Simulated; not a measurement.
`C[SiH](C)[SiH2]F` and `C[SiH](C)I` differ in one atom or group.

PBE0-D4/def2-TZVP geometries, multiplicity 1. Each molecule was computed in one conformer, which needn't be the lowest.

Elements past krypton have def2 core potentials.

```
                                                                                  property  `C[SiH](C)[SiH2]F`
                                                     HOMO–LUMO gap (B3LYP/def2-TZVPP) / eV                6.98
                                                        LUMO energy (PBE0/def2-TZVPP) / eV               -0.41
                                                     HOMO energy (ωB97M-V/def2-TZVPP) / eV               -9.82
ideal-gas entropy at 298 K and 1 bar (rigid rotor, harmonic PBE0-D4/def2-TZVP) / J/(mol·K)                 389
                                                        HOMO energy (PBE0/def2-TZVPP) / eV               -7.76
                                                         LUMO energy (PBE/def2-TZVPP) / eV               -1.27
```

Problem. What does the change do to each property? (An estimate is asked.)

Solution. The program gave:
| property | `C[SiH](C)I` | shift |
| --- | --- | --- |
| HOMO–LUMO gap (B3LYP/def2-TZVPP) / eV | 6.87 | -0.11 |
| LUMO energy (PBE0/def2-TZVPP) / eV | -0.05 | 0.36 |
| HOMO energy (ωB97M-V/def2-TZVPP) / eV | -9.52 | 0.30 |
| ideal-gas entropy at 298 K and 1 bar (rigid rotor, harmonic PBE0-D4/def2-TZVP) / J/(mol·K) | 355 | -34 |
| HOMO energy (PBE0/def2-TZVPP) / eV | -7.39 | 0.37 |
| LUMO energy (PBE/def2-TZVPP) / eV | -0.91 | 0.36 |

The zero-point energy changes by -50.5 kJ/mol with -9 modes. Modes under 60 cm⁻¹, often nearly free rotors, make the harmonic entropy too high.

B3LYP here is the variant with VWN-RPA as its local correlation; programs differ in this.

Spin–orbit coupling is left out; it splits and shifts lone-pair levels of the heavy atoms by tenths of an eV.

Positive LUMOs are unbound, so they and the gaps depend on the basis.

Wall times of runs on species here (11 to 14 atoms): PBE0-D4/def2-TZVPP single point (2 runs), 3.5 to 7.5 s each; B97M-V/def2-TZVPP single point (2 runs), 12 to 20 s each; wB97M-V/def2-TZVPP single point (2 runs), 13 to 27 s each; PBE0-D4/def2-TZVP relaxation (2 runs), 21 to 58 s each; PBE0-D4/def2-TZVP vibrational analysis (2 runs), 2.9 to 6.3 min each. They ran on 4 threads of Arm Neoverse N1 or Arm Neoverse V2. The hosts were shared, so the times are rough. The program was a development build.
